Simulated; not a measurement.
Cm91+, configuration [He] 2s2 2p1.

All-electron calculation, scalar-relativistic Kohn-Sham, PBE, spin-unpolarised, spherical densities, point nucleus. Program: a radial shooting solver on a logarithmic mesh with Libxc functionals.

Energy parts (eV):
part                      energy
total                 -394869.67
kinetic                535249.77
electron-nucleus      -937417.32
Hartree                 10418.89
exchange-correlation    -3121.02

Orbitals (lengths in bohr, moments of r in powers of bohr; r(max) is where P^2 peaks; r(90%) holds 90 % of the orbital's charge):
orbital  occ.  eigenvalue (eV)    r(max)  r(90%)
1s          2        -141535.4  0.007475  0.0237
2s          2        -35537.20   0.04426  0.0812
2p          1        -31155.23   0.03795  0.0791

The highest occupied level is 2p at -31155 eV. The density falls to 0.001 e/bohr^3 at r = 0.22 bohr.

The calculation behind this took 0.05 s of wall time on one thread (processor not recorded).
